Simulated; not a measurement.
Input:

Input:
```yaml
crystal:
  periodic: [false, false, false]
  atoms:
    - {symbol: C, position_ang: [-1.11056998, 0.02553653, -0.04779558]}
    - {symbol: Si, position_ang: [0.64940984, -0.11713465, 0.02966460]}
    - {symbol: H, position_ang: [-1.69010245, 0.94834355, -0.08800704]}
    - {symbol: H, position_ang: [-1.74251990, -0.86510146, -0.05979506]}
    - {symbol: H, position_ang: [1.00430453, 1.40342380, 0.01927110]}
basis:
  gaussian:
    orbitals: def2-TZVPD
hamiltonian:
  xc: {name: B3LYP}
total_charge: -1
output: {forces: true}
```

### Question
Predict the final energy.

### Answer
-329.40998 Eh (B3LYP/def2-TZVPD). The basis has 107 functions.
